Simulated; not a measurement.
Reactions of AlClH₄OSSi (`[SiH3][O][Al]([SH])[Cl]`).

Isolated molecules relaxed with PBE0-D4/def2-TZVP; ΔE leaves out vibrations. CBS: MP2 limit from def2 TZ/QZ plus the TZ coupled-cluster correction, frozen cores. This one scheme is used for every species. DFT in def2-TZVPP. def2 core potentials past Kr. For Br, Ge, In, Mg outer-core shells are correlated without core-valence functions, which leaves a few kJ/mol of doubt a bond. Scalar relativity is left out up to krypton. One conformer a species, not always the lowest.

```csv
reaction,CCSD(T)/CBS(def2) (kcal/mol)
`[SiH3][O][Al]([SH])[Cl]` + `[OH][Mg][O][SiH3]` → `[SiH3][O][Mg][O][SiH3]` + `[OH][Al]([SH])[Cl]`,?
`[SiH3][O][Al]([SH])[Cl]` + `C[SiH](F)[SiH2]O` → `[F][Al]([SH])[O][SiH3]` + `C[SiH](Cl)[SiH2]O`,1.2
`[SiH3][O][Al]([SH])[Cl]` + `[CH3][GeH]([SiH3])[SH]` → `[SiH3][O][Al]([SH])[SH]` + `[CH3][GeH]([SiH3])[Cl]`,5.0
`[SiH3][O][Al]([SH])[Cl]` + `N[SiH2][SiH2]N` → `[NH2][Al]([SH])[O][SiH3]` + `N[SiH2][SiH2]Cl`,3.6
`[SiH3][O][Al]([SH])[Cl]` + `[NH2][Zn][SH]` → `[SH][Al]([SH])[Cl]` + `[NH2][Zn][O][SiH3]`,?
`[SiH3][O][Al]([SH])[Cl]` + `[OH][In]([F])[F]` → `[F][In]([F])[O][SiH3]` + `[OH][Al]([SH])[Cl]`,2.4
`[SiH3][O][Al]([SH])[Cl]` + `C[SiH3]` → `[CH3][Al]([SH])[Cl]` + disiloxane,10.8
`[SiH3][O][Al]([SH])[Cl]` + `O[SiH](O)Br` → `[SiH3][O][Al]([Cl])[Br]` + `O[SiH](O)S`,-0.5
`[SiH3][O][Al]([SH])[Cl]` + `COB(C)O` → `COB(C)O[SiH3]` + `[OH][Al]([SH])[Cl]`,?
```

(1) Fill in the missing values. (Estimate.)

Largest T1 diagnostic: 0.018, for `[OH][In]([F])[F]`.

## Answers

(1) The program gave: `[SiH3][O][Al]([SH])[Cl]` + `[OH][Mg][O][SiH3]` → `[SiH3][O][Mg][O][SiH3]` + `[OH][Al]([SH])[Cl]`: -4.1 kcal/mol; `[SiH3][O][Al]([SH])[Cl]` + `[NH2][Zn][SH]` → `[SH][Al]([SH])[Cl]` + `[NH2][Zn][O][SiH3]`: +19.1 kcal/mol; `[SiH3][O][Al]([SH])[Cl]` + `COB(C)O` → `COB(C)O[SiH3]` + `[OH][Al]([SH])[Cl]`: +4.6 kcal/mol.

Wall-clock times of runs on species here (5 to 15 atoms): PBE0-D4/def2-TZVPP single point (26 runs), 0.7 to 17 s each on 2 to 4 threads, plus one NVIDIA H100 GPU for one of the runs; PBE0-D4/def2-TZVP vibrational analysis (23 runs), 18 s to 11 min each on 2 to 4 threads. They ran on various AMD EPYC, Arm Neoverse and Intel Xeon processors (where recorded). Some hosts and some GPUs were shared with other jobs. The program was a development build.
